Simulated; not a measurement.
Gas-phase electronic energies from the program, PBE0-D4/def2-TZVP geometries. CCSD(T)/CBS is the MP2 limit (def2-TZVPP, def2-QZVPP) plus CCSD(T) − MP2 in def2-TZVPP, frozen cores. Functionals use def2-TZVPP. B3LYP here is the variant with VWN-RPA as its local correlation; programs differ in this. For Ge outer-core shells are correlated without core-valence functions, which leaves a few kJ/mol of doubt a bond. Scalar relativity is left out up to krypton. Each species was taken in one conformer, which may not be the lowest.

Consider the ligand exchange at the Si–C bond: `O[SiH2]C#[C][GeH2][OH]` + `CN[SiH3]` → `CN([SiH3])[SiH2]O` + `C#[C][GeH2][OH]`.

```
             level  ΔE (kJ/mol)  difference from CCSD(T)/CBS
            PBE-D4        -22.0                          7.8
         r2SCAN-D4        -23.5                          6.3
           PBE0-D4        -23.8                          6.0
          B3LYP-D4        -26.2                          3.6
           ωB97X-V        -27.8                          2.0
           ωB97M-V        -29.8                          0.0
            B2PLYP        -22.8                          7.0
               PBE        -16.6                         13.2
            r2SCAN        -22.1                          7.7
              PBE0        -19.1                         10.7
             B3LYP        -17.5                         12.3
     HF/def2-TZVPP        -19.0                         10.8
    MP2/def2-TZVPP        -29.4                          0.4
SCS-MP2/def2-TZVPP        -27.2                          2.6
   CCSD/def2-TZVPP        -28.5                          1.3
CCSD(T)/def2-TZVPP        -29.2                          0.6
     HF/def2-QZVPP        -19.9                          9.9
    MP2/def2-QZVPP        -30.1                         -0.3
SCS-MP2/def2-QZVPP        -27.7                          2.1
      HF/CBS(def2)        -20.1                          9.7
     MP2/CBS(def2)        -30.0                         -0.2
    CCSD/CBS(def2)        -29.1                          0.7
       CCSD(T)/CBS        -29.8                            0
```

Largest T1 diagnostic among the species: 0.012.

The D4 term adds −8.7 kJ/mol with B3LYP and −4.7 kJ/mol with PBE0; it sums over pairs of atoms, weighted by their polarisabilities, and B3LYP, whose exchange is more repulsive, gets the larger term. In def2-TZVPP, CCSD(T) changes the Hartree–Fock value by −10.3 kJ/mol (the triples alone add −0.7 kJ/mol) and MP2 changes it by −10.5 kJ/mol.

CCSD(T)/CBS has its own doubt, a few kJ/mol and more with outer-core shells, so smaller differences from it don't rank the levels.

Wall-clock times of runs on species here (8 to 14 atoms): PBE-D4/def2-TZVPP single point (4 runs), 2 to 7 s each on 2 threads, plus one NVIDIA H100 GPU for 2 of the runs; r2SCAN-D4/def2-TZVPP single point (4 runs), 2.4 to 10 s each on 2 threads, plus one NVIDIA H100 GPU for 2 of the runs; wB97X-V/def2-TZVPP single point (4 runs), 2.4 to 12 s each on 2 threads, plus one NVIDIA H100 GPU for 2 of the runs; wB97M-V/def2-TZVPP single point (4 runs), 3 to 17 s each on 2 threads, plus one NVIDIA H100 GPU for 2 of the runs; CCSD(T)/def2-TZVPP single point (4 runs), 3.9 s to 2.1 min each on 2 threads, plus one NVIDIA H100 GPU for 2 of the runs; PBE0-D4/def2-TZVP vibrational analysis (2 runs), 2.4 to 2.8 min each on 2 threads. They ran on AMD EPYC 7R13 or Arm Neoverse V1 (where recorded). Some hosts and some GPUs were shared, and the program was a development build.
